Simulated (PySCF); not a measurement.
The vertical singlet excitations below were computed for one of the candidates. Level of theory: PySCF, TDDFT CAM-B3LYP/def2-SVPD, vertical, gas phase, core orbitals frozen in the response. Geometries: GFN2-xTB, one conformer each.

```json
{"state": "S1", "ν̃ (cm⁻¹)": "46340", "f": "0.036", "main configurations (H = HOMO, L = LUMO)": "H→L (89%)"}
{"state": "S2", "ν̃ (cm⁻¹)": "47450", "f": "0.0001", "main configurations (H = HOMO, L = LUMO)": "H-2→L (42%), H-1→L+1 (21%), H-1→L (10%)"}
{"state": "S3", "ν̃ (cm⁻¹)": "49290", "f": "0.0019", "main configurations (H = HOMO, L = LUMO)": "H-2→L (32%), H-1→L+1 (25%), H→L+1 (24%)"}
{"state": "S4", "ν̃ (cm⁻¹)": "50180", "f": "0.0076", "main configurations (H = HOMO, L = LUMO)": "H→L+2 (28%), H-1→L (20%), H-2→L+1 (19%)"}
{"state": "S5", "ν̃ (cm⁻¹)": "50370", "f": "0.0055", "main configurations (H = HOMO, L = LUMO)": "H→L+2 (35%), H-2→L+1 (21%), H-1→L (16%)"}
{"state": "S6", "ν̃ (cm⁻¹)": "53800", "f": "0.0012", "main configurations (H = HOMO, L = LUMO)": "H→L+1 (60%), H-1→L+1 (22%)"}
{"state": "S7", "ν̃ (cm⁻¹)": "57770", "f": "0.013", "main configurations (H = HOMO, L = LUMO)": "H→L+3 (53%), H→L+4 (15%), H→L+5 (9%)"}
{"state": "S8", "ν̃ (cm⁻¹)": "60770", "f": "0.0058", "main configurations (H = HOMO, L = LUMO)": "H→L+4 (63%), H→L+3 (22%)"}
```

Question: Which candidate is it? All have the formula C3H3F3SSi.
A. `CC(=C=S)[Si](F)(F)F`
B. `FC(=C=S)[SiH2]C(F)F`
C. `FC(F)(F)C#C[SiH2]S`

Answer: C. Its S1, at 5.75 eV, is the highest among the candidates; the nearest of the others has S1 at 2.59 eV. S1 is HOMO→LUMO (89%). Löwdin shares by element: HOMO sulfur 77%, silicon 9%, hydrogen 6% or more; LUMO carbon 43% or more, silicon 21%, sulfur 16% (atoms not listed hold the other 21%). At the same level the other candidates give, for their lowest levels:
- `CC(=C=S)[Si](F)(F)F`: 2.59 eV (f 0.000); 5.19 eV (f 0.024); 6.07 eV (f 0.000); 6.19 eV (f 0.009); 6.75 eV (f 0.967); T1 2.28 eV; HOMO -8.35, LUMO -1.61 eV
- `FC(=C=S)[SiH2]C(F)F`: 1.80 eV (f 0.000); 5.14 eV (f 0.003); 5.33 eV (f 0.001); 5.79 eV (f 0.013); 6.15 eV (f 0.011); T1 1.42 eV; HOMO -7.98, LUMO -2.04 eV

Shape of the structure used: `[F:1][C:2]([F:3])([F:4])[C:5]#[C:6][SiH2:7][SH:8]`: H–S8–Si7–C6 -58°.
Triplets come from the Tamm–Dancoff approximation.

Timing: 3 timed runs behind this (TDDFT CAM-B3LYP/def2-SVPD; inputs of 11 atoms) took 54 to 74 s of wall time each, on one thread of Arm Neoverse N1 or Arm Neoverse V1. The hosts were shared with other jobs.
